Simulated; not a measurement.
```yaml
crystal:
  periodic: [false, false, false]
  atoms:
    - {symbol: C, position_ang: [0.547107, -2.250068, 0.102914]}
    - {symbol: O, position_ang: [-0.263285, -1.439184, 0.689369]}
    - {symbol: Au, position_ang: [-0.362391, 0.297676, 0.280864]}
    - {symbol: P, position_ang: [-0.525010, 2.228562, -0.119493]}
    - {symbol: F, position_ang: [-1.747627, 2.720517, -0.655189]}
    - {symbol: F, position_ang: [-0.344594, 3.168196, 0.933180]}
    - {symbol: F, position_ang: [0.381852, 2.765284, -1.073413]}
    - {symbol: H, position_ang: [0.375630, -2.328201, -0.890296]}
    - {symbol: H, position_ang: [1.517604, -1.996035, 0.227629]}
    - {symbol: H, position_ang: [0.420705, -3.166756, 0.504427]}
basis:
  gaussian: {orbitals: x2c-TZVPPall, nuclear_model: gaussian}
hamiltonian: {xc: {name: wB97M-V}, dispersion: d4}
```

```sh
$ dft run in.yaml --threads 4 --pin off --events-out ev --progress --plain --max-ram 11315MiB
```

**Question.** How does the program answer? (Best estimate.)

**Answer.** The calculation gave: The input was rejected before any iteration.
```
Error: invalid value for `hamiltonian.dispersion`: no damping is tabulated for this functional; type it, or the functional that lends it
```
